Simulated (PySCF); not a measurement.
Can point charges reproduce the dipole moment of `[O+]#[C-]->[Mo]123(<-[C-]#[O+])(<-[C-]#[O+])(<-[CH2]=[CH2]->1)(<-[CH2]=[CH2]->2)<-[CH2]=[CH2]->3` (mer-Mo(C2H4)3(CO)3)?

Coordinates (PBE0-D3(BJ)/def2-SVP, Å) and charges (e) from the PBE0/pcSseg-1 (def2-TZVP on Mo) density (PySCF):

```tsv
atom	x	y	z	Mulliken	ESP-fitted
Mo1	-0.317	0.061	-0.032	-1.4165	+1.8689
C2	-0.210	0.299	2.275	-0.1705	-0.3574
C3	-0.451	-1.056	1.999	-0.1697	-0.3658
H4	0.782	0.617	2.606	+0.1567	+0.0919
H5	-1.026	0.933	2.632	+0.1733	+0.1060
H6	-1.452	-1.469	2.144	+0.1733	+0.1101
H7	0.357	-1.784	2.114	+0.1568	+0.0898
C8	0.193	0.418	-2.210	-0.2094	-0.4618
C9	-1.191	0.650	-2.087	-0.1670	-0.3237
H10	0.865	1.273	-2.333	+0.1591	+0.1050
H11	0.538	-0.498	-2.700	+0.1592	+0.1039
H12	-1.905	-0.092	-2.458	+0.1683	+0.1067
H13	-1.577	1.673	-2.092	+0.1684	+0.1081
C14	1.856	-1.044	-0.095	-0.1485	-0.3338
C15	2.100	0.281	0.188	-0.1487	-0.3185
H16	1.863	-1.791	0.702	+0.1659	+0.1218
H17	1.967	-1.426	-1.111	+0.1757	+0.1064
H18	2.411	0.970	-0.599	+0.1758	+0.1029
H19	2.306	0.599	1.212	+0.1658	+0.1180
C20	-2.260	0.374	0.193	+0.3897	-0.1618
O21	-3.386	0.553	0.332	-0.2557	-0.1878
C22	-0.003	2.049	0.258	+0.3958	-0.1455
O23	0.160	3.171	0.421	-0.2469	-0.1715
C24	-0.737	-1.861	-0.548	+0.3956	-0.1358
O25	-0.993	-2.939	-0.839	-0.2465	-0.1759
```

Question: Form Σ q r in debye for every column and set it beside the full dipole.

Answer: The full density gives (2.24, -0.48, 0.30) D, 2.31 D in size; dipole vectors point from the negative to the positive end.

```
    scheme    μx     μy    μz  size (D)  share of the full size (%)  angle to the full dipole (°)
  Mulliken  4.21  -0.89  0.53      4.34                         188                             1
ESP-fitted  2.25  -0.48  0.29      2.32                         101                             0
```

Question: Which set comes closest?

Answer: Length of the difference vector: ESP-fitted 0.02 D, Mulliken 2.03 D. Closest: ESP-fitted. The schemes that divide the density aren't constrained to reproduce the dipole.

Question: With the origin at the mean of the coordinates, (-0.004, -0.001, -0.001) Å, which are the largest single terms, by size, of the ESP-fitted dipole along the direction of the full one?

Answer: C14 -3.22, C15 -3.07, O21 +3.02, Mo1 -2.87, C9 +2.43 D; all 25 atoms together +2.32 D. The single terms depend on the origin, their sum doesn't.

Question: Give the size of the full dipole in other units.

Answer: 2.31 D = 0.909 au = 0.481 e·Å = 7.71 × 10⁻³⁰ C·m.

Isolated species at its PBE0-D3(BJ)/def2-SVP geometry, gas phase. Atoms past krypton carry effective core potentials; spin–orbit coupling is left out.

Time and hardware: the PBE0/pcSseg-1 Mo:def2-TZVP NMR shielding run behind this (25 atoms in its input) took 73 s on 2 threads of AMD EPYC 9R45, with a peak memory of 2.8 GiB. The host was shared with other jobs.
